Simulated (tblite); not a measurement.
Parent: `[CH2:1]1[SiH2:2][SiH2:3][SiH2:4][SiH2:5]1` with Si5–C1–Si2–Si3 -38°, C1–Si2–Si3–Si4 20°, Si2–Si3–Si4–Si5 0°, Si3–Si4–Si5–C1 -19°, CH10Si4.

Computed geometry: GFN2-xTB, gas phase. One conformer each, not checked by frequencies here.

```tsv
coordinate of the parent	value
C1–Si2	1.915 Å
Si2–Si3	2.325 Å
Si3–Si4	2.336 Å
Si4–Si5	2.326 Å
C1–Si5	1.915 Å
Si2–C1–Si5	115.9°
C1–Si2–Si3	104.4°
Si2–Si3–Si4	101.2°
Si3–Si4–Si5	101.3°
C1–Si5–Si4	104.3°
```

**Question.** How does the shared frame change in `[CH3:1][C:2](=[O:3])[Si@@H:4]1[CH2:5][SiH2:6][SiH2:7][SiH2:8]1` with C1–C2–Si4–C5 -128°, C2–Si4–C5–Si6 -56°, Si4–C5–Si6–Si7 -35°, C5–Si6–Si7–Si8 8°, Si6–Si7–Si8–Si4 15°, C3H12OSi4? Atoms pair as C1 = C5, Si2 = Si4, Si3 = Si8, Si4 = Si7, Si5 = Si6 (parent first).

**Answer.** 
| parent | relative | value in the relative | change |
| --- | --- | --- | --- |
| C1–Si2 | C5–Si4 | 1.911 Å | -0.004 |
| Si2–Si3 | Si4–Si8 | 2.332 Å | +0.007 |
| Si3–Si4 | Si8–Si7 | 2.345 Å | +0.009 |
| Si4–Si5 | Si7–Si6 | 2.325 Å | -0.001 |
| C1–Si5 | C5–Si6 | 1.927 Å | +0.012 |
| Si2–C1–Si5 | Si4–C5–Si6 | 113.2° | -2.7 |
| C1–Si2–Si3 | C5–Si4–Si8 | 103.8° | -0.6 |
| Si2–Si3–Si4 | Si4–Si8–Si7 | 97.8° | -3.4 |
| Si3–Si4–Si5 | Si8–Si7–Si6 | 102.1° | +0.8 |
| C1–Si5–Si4 | C5–Si6–Si7 | 104.9° | +0.6 |

Of the parent's bonds, C1–Si5 changes most (+0.012 Å). Bonds of the relative outside the shared frame: C1–C2 1.501, C2=O3 1.219, C2–Si4 1.914 Å. Point group Cs → C1.

**Question.** How does the shared frame change in `[CH2:1]=[N:2][Si@H:3]1[CH2:4][SiH2:5][SiH2:6][SiH2:7]1` with C1–N2–Si3–C4 131°, N2–Si3–C4–Si5 144°, Si3–C4–Si5–Si6 -34°, C4–Si5–Si6–Si7 20°, Si5–Si6–Si7–Si3 -3°, C2H11NSi4? Atoms pair as C1 = C4, Si2 = Si3, Si3 = Si7, Si4 = Si6, Si5 = Si5 (parent first).

**Answer.** 
```json
{"parent": "C1–Si2", "relative": "C4–Si3", "value in the relative": "1.913 Å", "change": "-0.002"}
{"parent": "Si2–Si3", "relative": "Si3–Si7", "value in the relative": "2.324 Å", "change": "-0.001"}
{"parent": "Si3–Si4", "relative": "Si7–Si6", "value in the relative": "2.331 Å", "change": "-0.005"}
{"parent": "Si4–Si5", "relative": "Si6–Si5", "value in the relative": "2.324 Å", "change": "-0.002"}
{"parent": "C1–Si5", "relative": "C4–Si5", "value in the relative": "1.911 Å", "change": "-0.004"}
{"parent": "Si2–C1–Si5", "relative": "Si3–C4–Si5", "value in the relative": "115.6°", "change": "-0.3"}
{"parent": "C1–Si2–Si3", "relative": "C4–Si3–Si7", "value in the relative": "106.8°", "change": "+2.4"}
{"parent": "Si2–Si3–Si4", "relative": "Si3–Si7–Si6", "value in the relative": "100.4°", "change": "-0.8"}
{"parent": "Si3–Si4–Si5", "relative": "Si7–Si6–Si5", "value in the relative": "102.1°", "change": "+0.8"}
{"parent": "C1–Si5–Si4", "relative": "C4–Si5–Si6", "value in the relative": "105.1°", "change": "+0.8"}
```

Of the parent's bonds, Si3–Si4 and C1–Si5 change most and about equally (-0.005 to -0.004 Å). Bonds of the relative outside the shared frame: C1=N2 1.250, N2–Si3 1.716 Å. Point group Cs → C1.

**Question.** How does the shared frame change in `[CH3:1][CH2:2][CH2:3][Si@H:4]1[CH2:5][SiH2:6][SiH2:7][SiH2:8]1` with C1–C2–C3–Si4 179°, C2–C3–Si4–C5 -68°, C3–Si4–C5–Si6 156°, Si4–C5–Si6–Si7 -36°, C5–Si6–Si7–Si8 22°, Si6–Si7–Si8–Si4 -5°, C4H16Si4? Atoms pair as C1 = C5, Si2 = Si4, Si3 = Si8, Si4 = Si7, Si5 = Si6 (parent first).

**Answer.** 
| parent | relative | value in the relative | change |
| --- | --- | --- | --- |
| C1–Si2 | C5–Si4 | 1.920 Å | +0.005 |
| Si2–Si3 | Si4–Si8 | 2.333 Å | +0.008 |
| Si3–Si4 | Si8–Si7 | 2.333 Å | -0.003 |
| Si4–Si5 | Si7–Si6 | 2.323 Å | -0.003 |
| C1–Si5 | C5–Si6 | 1.916 Å | +0.001 |
| Si2–C1–Si5 | Si4–C5–Si6 | 116.4° | +0.5 |
| C1–Si2–Si3 | C5–Si4–Si8 | 105.6° | +1.2 |
| Si2–Si3–Si4 | Si4–Si8–Si7 | 101.3° | +0.1 |
| Si3–Si4–Si5 | Si8–Si7–Si6 | 101.5° | +0.2 |
| C1–Si5–Si4 | C5–Si6–Si7 | 104.8° | +0.5 |

Of the parent's bonds, Si2–Si3 changes most (+0.008 Å). Bonds of the relative outside the shared frame: C1–C2 1.525, C2–C3 1.525, C3–Si4 1.911 Å. Point group Cs → C1.

Time and hardware: 4 timed runs behind this (GFN2-xTB geometry optimisation; inputs of 15 to 24 atoms) needed 1.4 to 2.7 s of wall time each, on one thread of Arm Neoverse N1 or Arm Neoverse V1. The hosts were shared, so the times are rough.
